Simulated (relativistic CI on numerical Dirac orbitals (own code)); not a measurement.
## Line list: Electric-dipole lines, Bh105+

Calculated at this level of theory: Dirac-Coulomb-Breit CI, orbitals from a KLI potential per configuration, QED by a radiative potential, unscaled Slater integrals (own radial code, finite nucleus).

Configuration list: 1s2, 1s 2s, 1s 2p, 1s 3s, 1s 3p, 1s 3d, 1s 4s, 1s 4p, 1s 4d, 1s 4f, 1s 5s, 1s 5p, 1s 5d, 1s 5f, 1s 5g, 1s 6s, 1s 6p, 1s 6d, 2s2. Levels of other configurations are missing.

| λ vac (nm) | Lower | Upper | A (s⁻¹) | log gf | S velocity/length |
| --- | --- | --- | --- | --- | --- |
| 0.03955 | 1s 2p 3P°_1 [3] | 1s 3d 3D_2 [13] | 8.62e+15 | 0.00 | 1.00 |
| 0.05509 | 1s 2p 3P°_2 [6] | 1s 3d 3D_3 [16] | 7.95e+15 | 0.40 | 1.00 |
| 0.05525 | 1s 2p 1P°_1 [7] | 1s 3d 1D_2 [17] | 7.13e+15 | 0.21 | 1.00 |
| 0.12953 | 1s 2s 3S_1 [2] | 1s 2p 3P°_2 [6] | 5.41e+14 | -0.17 | 1.01 |
| 0.15221 | 1s 3p 3P°_2 [12] | 1s 4d 3D_3 [27] | 8.66e+14 | 0.32 | 1.00 |
| 0.15229 | 1s 3d 3D_2 [13] | 1s 4f 3F°_3 [26] | 1.75e+15 | 0.63 | 1.00 |
| 0.15250 | 1s 3d 3D_1 [14] | 1s 4f 3F°_2 [28] | 1.57e+15 | 0.44 | 1.00 |
| 0.16242 | 1s 3d 3D_3 [16] | 1s 4f 3F°_4 [30] | 1.73e+15 | 0.79 | 1.00 |
| 0.16254 | 1s 3d 1D_2 [17] | 1s 4f 1F°_3 [31] | 1.64e+15 | 0.66 | 1.00 |
| 0.32717 | 1s 4p 3P°_2 [22] | 1s 5d 3D_3 [41] | 1.75e+14 | 0.29 | 1.00 |
| 0.32737 | 1s 4d 3D_2 [23] | 1s 5f 3F°_3 [40] | 3.10e+14 | 0.54 | 1.00 |
| 0.32775 | 1s 4d 3D_1 [24] | 1s 5f 3F°_2 [42] | 2.79e+14 | 0.35 | 1.00 |
| 0.34615 | 1s 4f 3F°_3 [26] | 1s 5g 3G_4 [44] | 5.35e+14 | 0.94 | 1.00 |
| 0.34617 | 1s 4d 3D_3 [27] | 1s 5f 3F°_4 [45] | 3.26e+14 | 0.72 | 1.00 |
| 0.34630 | 1s 4f 3F°_2 [28] | 1s 5g 3G_3 [46] | 5.09e+14 | 0.81 | 1.00 |
| 0.34641 | 1s 4d 1D_2 [29] | 1s 5f 1F°_3 [47] | 3.10e+14 | 0.59 | 1.00 |
| 0.35485 | 1s 4f 3F°_4 [30] | 1s 5g 3G_5 [48] | 5.35e+14 | 1.05 | 1.00 |
| 0.35496 | 1s 4f 1F°_3 [31] | 1s 5g 1G_4 [49] | 5.20e+14 | 0.95 | 1.00 |
| 0.43590 | 1s 3s 3S_1 [8] | 1s 3p 3P°_2 [12] | 8.89e+13 | 0.10 | 1.01 |
| 1.0550 | 1s 4s 3S_1 [18] | 1s 4p 3P°_2 [22] | 2.16e+13 | 0.26 | 1.01 |

Terms are leading LS components. Brackets give the number of a level in order of energy, since labels repeat. The list gives strong lines, with weight on those to low levels, among the lowest 59 of 60 levels, so that lines to higher ones, which can be the strongest, are missing. Levels whose partners in the same complex of configurations lie outside the list can be far off, and so can their lines. Rates are taken at the computed energies, electric ones in the length gauge. A velocity-to-length ratio far from 1 marks an uncertain rate.

At this charge energies of transitions that change n are usually good to better than 1 %, and those within a shell (Δn = 0) to a few per cent.

LS names give the leading component of a level, which can be under half, so a name can repeat, a term be missing and a line seem to break the LS rules.

Time and hardware: a run of the calculation behind this took 1.6 s on one thread (processor not recorded).
